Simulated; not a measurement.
Consider the formal exchange of groups at the Si–Al bond: `[CH3][AlH][SiH3]` + `O=CBF` → `O=CB(F)[SiH3]` + `[CH3][AlH2]`.

Calculated with an electronic-structure code (gas phase, PBE0-D4/def2-TZVP geometries, no zero-point term in ΔE). CBS: MP2 limit from def2 TZ/QZ plus the TZ coupled-cluster correction, frozen cores. This one scheme is used for every species. DFT in def2-TZVPP. B3LYP here is the variant with VWN-RPA as its local correlation; programs differ in this. One conformer a species, not always the lowest.

```csv
level,ΔE (kcal/mol),difference from CCSD(T)/CBS
PBE-D4,7.2,0.4
r2SCAN-D4,6.7,-0.1
B3LYP-D4,6.3,-0.5
ωB97X-V,6.0,-0.8
ωB97M-V,5.6,-1.2
B2PLYP,6.7,-0.1
PBE,7.5,0.7
BLYP,6.6,-0.2
B3LYP,6.8,0.0
r2SCANh,6.9,0.1
r2SCAN0,7.1,0.3
BHLYP,6.7,-0.1
MP2/def2-TZVPP,6.8,0.0
HF/def2-QZVPP,6.8,0.0
SCS-MP2/def2-QZVPP,6.5,-0.3
HF/CBS(def2),6.8,0.0
CCSD(T)/CBS,6.8,0
```

Largest T1 diagnostic among the species: 0.015.

At CCSD(T), def2-SVP lies −1.1 kcal/mol from the extrapolated value and def2-TZVPP +0.1 kcal/mol. Leaving LDA and LC-ωPBE aside and taking each functional with its dispersion term where it has one, the values, not all of them listed here, spread over 3.5 kcal/mol, from B97M-V to HSE06-D4. LDA lies −1.1 kcal/mol from PBE without D4.

CCSD(T)/CBS has its own doubt, a few kJ/mol and more with outer-core shells, so smaller differences from it don't rank the levels.

Wall-clock times of runs on species here (6 to 10 atoms): CCSD(T)/def2-SVP single point (4 runs), 0.55 to 9.5 s each; LC-wPBE/def2-TZVPP single point (2 runs), 1.1 to 6 s each; wB97M-V/def2-TZVPP single point (4 runs), 3.6 to 17 s each; CCSD(T)/def2-QZVPP single point, 6.2 min. They ran on 2 threads of Intel Xeon Platinum 8488C or Intel Xeon at 2.7 GHz (where recorded). Some hosts were shared with other jobs. The program was a development build.
